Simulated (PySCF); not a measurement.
Constitutional and geometric isomers with formula CH7B2N. Gas-phase values, no solvent. One relaxed conformer stands for each flexible species; it need not be the lowest. Strings in code marks are SMILES.

A: `BCNB`
B: `BBNC`
C: `BCBN`
D: `BBCN`

Task: Put the candidates in order of HOMO–LUMO gap, lowest first, for PBE-D3(BJ)/def2-TZVP // B3LYP-D3(BJ)/def2-TZVP in PySCF.

Result: D (2.56 eV), A (3.86 eV), B (3.94 eV), C (4.85 eV)
